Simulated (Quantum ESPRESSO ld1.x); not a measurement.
All-electron atom: the radium ion Ra3+ in [Hg] 6p4 7p1 (not the ground configuration). All-electron calculation, scalar-relativistic Kohn-Sham, LDA (Slater exchange, VWN5 correlation), spin-polarised, spherical densities, point nucleus; open shells are filled with parallel spins first. Program: ld1.x of Quantum ESPRESSO 7.5.

Unscreened Slater integrals over Kohn-Sham orbitals (eV). They are taken over the spin-up orbitals. Empty in this configuration: 6d.

F0(7p,7p): 5.8980
F2(7p,7p): 3.2725
F0(7p,6p): 7.2185
F2(7p,6p): 2.2728
G0(7p,6p): 0.42439
G2(7p,6p): 0.61471
F0(7p,6s): 7.4016
G1(7p,6s): 0.78583
F0(7p,5d): 7.7432
F2(7p,5d): 1.2556
G1(7p,5d): 0.29387
G3(7p,5d): 0.30078
F0(7p,6d): 6.7990
F2(7p,6d): 2.9216
G1(7p,6d): 1.5009
G3(7p,6d): 1.2449
F0(6p,6p): 12.544
F2(6p,6p): 6.9125
F0(6p,6s): 13.566
G1(6p,6s): 8.5994
F0(6p,5d): 15.187
F2(6p,5d): 5.2153
G1(6p,5d): 1.6973
G3(6p,5d): 1.5850
F0(6p,6d): 10.264
F2(6p,6d): 5.0431
G1(6p,6d): 5.4299
G3(6p,6d): 3.4627
F0(6s,6s): 15.038
F0(6s,5d): 17.624
G2(6s,5d): 3.2960
F0(6s,6d): 10.704
G2(6s,6d): 2.7517
F0(5d,5d): 24.649
F2(5d,5d): 13.055
F4(5d,5d): 8.8500
F0(5d,6d): 11.434
F2(5d,6d): 2.7697
F4(5d,6d): 1.2367
G0(5d,6d): 0.55220
G2(5d,6d): 0.72371
G4(5d,6d): 0.61686
F0(6d,6d): 9.0409
F2(6d,6d): 4.9170
F4(6d,6d): 3.3397

Derived for the open shells (J is the average intra-shell exchange parameter used in DFT+U). 6p: J = F2/5 = 1.382 eV. 7p: J = F2/5 = 0.6545 eV.

The calculation behind this took 1.2 s of wall time on one thread (processor not recorded).
